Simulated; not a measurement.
Results of a calculation; reference values are marked as such.
Fm+, configuration [Xe] 4f14 5d10 5f12 6p6 7s1 7p2 (not the ground configuration).

Level of theory: non-relativistic Kohn-Sham, r2SCAN, spin-polarised, spherical densities, point nucleus; open shells are filled with parallel spins first (spin-orbit coupling, left out, can overturn this in heavy ions); meta-GGA in the generalised Kohn-Sham scheme; relativity is left out, which matters for an element this heavy (a radial shooting solver on a logarithmic mesh with Libxc functionals).

Energy parts (eV):
| part | energy |
|---|---|
| total | -851300.02 |
| kinetic | 851143.46 |
| electron-nucleus | -2018615.16 |
| Hartree | 329767.23 |
| exchange-correlation | -13595.54 |

Orbitals (lengths in bohr, moments of r in powers of bohr; r(90%) holds 90 % of the orbital's charge):
\begin{tabular}{lrrrr}
orbital & occ. & eigenvalue (eV) & <r> & r(90%) \\ \hline
1s up & 1 & -119579.3 & 0.01511 & 0.0268 \\
1s down & 1 & -119579.3 & 0.01511 & 0.0268 \\
2s up & 1 & -21139.72 & 0.06305 & 0.0965 \\
2s down & 1 & -21139.70 & 0.06305 & 0.0965 \\
2p up & 3 & -20504.63 & 0.05312 & 0.0856 \\
2p down & 3 & -20504.60 & 0.05312 & 0.0856 \\
3s up & 1 & -5495.023 & 0.1559 & 0.227 \\
3s down & 1 & -5494.393 & 0.1559 & 0.227 \\
3p up & 3 & -5179.246 & 0.1476 & 0.219 \\
3p down & 3 & -5178.673 & 0.1476 & 0.219 \\
3d up & 5 & -4589.848 & 0.1275 & 0.196 \\
3d down & 5 & -4589.443 & 0.1275 & 0.196 \\
4s up & 1 & -1462.658 & 0.3272 & 0.465 \\
4s down & 1 & -1462.553 & 0.3272 & 0.465 \\
4p up & 3 & -1311.747 & 0.3254 & 0.467 \\
4p down & 3 & -1311.608 & 0.3254 & 0.467 \\
4d up & 5 & -1029.696 & 0.3189 & 0.468 \\
4d down & 5 & -1029.472 & 0.3189 & 0.468 \\
4f up & 7 & -636.7370 & 0.3004 & 0.459 \\
4f down & 7 & -636.2983 & 0.3004 & 0.459 \\
5s up & 1 & -335.4779 & 0.6634 & 0.932 \\
5s down & 1 & -333.7444 & 0.6628 & 0.931 \\
5p up & 3 & -273.7186 & 0.6866 & 0.973 \\
5p down & 3 & -271.9199 & 0.6860 & 0.972 \\
5d up & 5 & -164.0379 & 0.7482 & 1.08 \\
5d down & 5 & -162.1199 & 0.7474 & 1.08 \\
5f up & 7 & -34.3167 & 0.9900 & 1.54 \\
5f down & 5 & -32.4126 & 0.9955 & 1.56 \\
6s up & 0 & -58.1515 & 1.474 & 2.09 \\
6s down & 0 & -57.0902 & 1.490 & 2.11 \\
6p up & 3 & -40.4107 & 1.637 & 2.35 \\
6p down & 3 & -39.6453 & 1.648 & 2.36 \\
6d up & 0 & -14.9625 & 2.316 & 3.53 \\
6d down & 0 & -14.0311 & 2.224 & 3.32 \\
7s up & 1 & -12.4734 & 3.618 & 5.09 \\
7p up & 2 & -8.7056 & 4.130 & 5.84 \\
\end{tabular}

The highest occupied level is 7p up at -8.706 eV. The configuration is held as typed, so some empty levels lie below it. The electron density at the nucleus is 7.235e+05 e/bohr^3. Summed over all electrons, <r^2> = 99.03 bohr^2, which gives a Langevin (diamagnetic) susceptibility term of -78.4 x 10^-6 cm^3/mol. Spin moment in Bohr magnetons: 5. The density falls to 0.001 e/bohr^3 at r = 5.48 bohr. The spin density at the nucleus is 13.68 e/bohr^3 (1s -0.02, 2s -0.13, 3s -0.67, 4s 0.36, 5s -1.71, 7s 15.85).

The run behind this took 0.38 s of wall time on one thread (processor not recorded).
